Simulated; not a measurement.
Correlation energies from several functionals, in hartree. Species: Sb [Kr] 4d10 5s2 5p3; Be [He] 2s2; O+ [He] 2s2 2p3. All-electron calculation, non-relativistic Kohn-Sham, exchange-only PBE, spin-polarised, spherical densities, point nucleus. Program: a radial shooting solver on a logarithmic mesh with Libxc functionals. Every spin shell is full or empty, so the densities are truly spherical. Functionals are evaluated on that one density, not self-consistently.

| functional | Sb | Be | O+ |
|---|---|---|---|
| PW92 | -4.8310 | -0.22366 | -0.45859 |
| VWN5 | -4.8525 | -0.22440 | -0.46123 |
| Wigner | -2.6477 | -0.18317 | -0.27332 |
| Chachiyo | -4.7664 | -0.21849 | -0.44359 |
| PBE | -2.6994 | -0.084388 | -0.18700 |
| LYP | -2.5524 | -0.094955 | -0.20704 |
| P86 | -3.0627 | -0.092487 | -0.20494 |
| PW91 | -2.9164 | -0.093164 | -0.20811 |
| AM05 | -4.5028 | -0.19573 | -0.40933 |
| OP (B88) | -2.4730 | -0.099192 | -0.20828 |
| revTPSS | -2.7334 | -0.091671 | -0.20008 |
| SCAN | -2.6981 | -0.083062 | -0.18898 |
| B95 | -3.2807 | -0.092008 | -0.20721 |
| Tao-Mo | -2.6061 | -0.063615 | -0.16062 |

Run times: 3 timed runs behind this took 0.08 to 0.19 s of wall time each, on one thread (processor not recorded).
